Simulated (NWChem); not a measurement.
```
            SMILES         formula  geometry optimised at
-  ---------------  --------------  ---------------------
A      [Cl][Sn][I]  SnICl, singlet          PBE0/def2-SVP
B  [PH2][AlH][PH2]          AlP2H5          PBE0/def2-SVP
C        OC[SiH2]O         CH6O2Si          PBE0/def2-SVP
D  F[Si@@H]1COC=N1       C2H4FNOSi          PBE0/def2-SVP
```

### Question
Rank by dipole moment, lowest first, as NWChem gives it at LC-wPBE (HJS exchange hole, range parameter 0.4 per bohr)/def2-SVP; def2 core potentials past Kr. Flexible species stand in one conformer each, which need not be the lowest.

### Answer
B (1.91 D), D (2.38 D), C (3.11 D), A (3.38 D)
